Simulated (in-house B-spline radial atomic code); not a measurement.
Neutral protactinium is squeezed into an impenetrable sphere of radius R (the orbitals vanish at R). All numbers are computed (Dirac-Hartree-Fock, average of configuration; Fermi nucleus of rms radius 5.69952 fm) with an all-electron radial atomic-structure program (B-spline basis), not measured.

Energies in eV above the free atom in [Rn] 5f2 6d1 7s2:

| R (bohr) | highest level (eV) | [Rn] 5f2 6d1 7s2 | [Xe] 4f14 5d9 5f2 6s2 6p6 6d1 6f1 7s2 | [Rn] 5f2 6d2 7s1 |
| --- | --- | --- | --- | --- |
| 7.39 | -3.94 | 1.35 | 107.2 | 2.722 |
| 5.69 | -1.58 | 6.468 | 116.8 | 6.859 |
| 5 | 1.49 | 12.87 | 126.8 | 11.95 |
| 4.36 | 7.18 | 25.9 | 145 | 22.36 |
| 3.44 | 28.8 | 83.93 | 217.3 | 69.88 |
| 2.91 | 61.2 | 187.3 | 338.1 | 157.5 |
| 2.71 | 81.8 | 261 | 422.5 | 221.3 |
| 2.03 | 238 | 947.7 | 1185 | 837 |
| 1.98 | 259 | 1055 | 1303 | 935.3 |
| 1.56 | 571 | 2877 | 3263 | 2625 |

Q: Does [Xe] 4f14 5d9 5f2 6s2 6p6 6d1 6f1 7s2 fall below [Rn] 5f2 6d1 7s2 under compression?

A: No, it stays above over the whole range.

Q: Does [Rn] 5f2 6d2 7s1 fall below [Rn] 5f2 6d1 7s2 under compression?

A: Yes, between R = 5.69 and 5 bohr the order changes (near 5.48 bohr by linear interpolation).

The highest level is first positive in the row R = 5 bohr, pushed up by confinement above the zero of the free ion's potential. Each configuration is held fixed and needn't be the lowest in the sphere.

Timing: 31 timed runs behind this needed 1 to 2.4 s of wall time each (median 1.2 s), on one thread (processor not recorded).
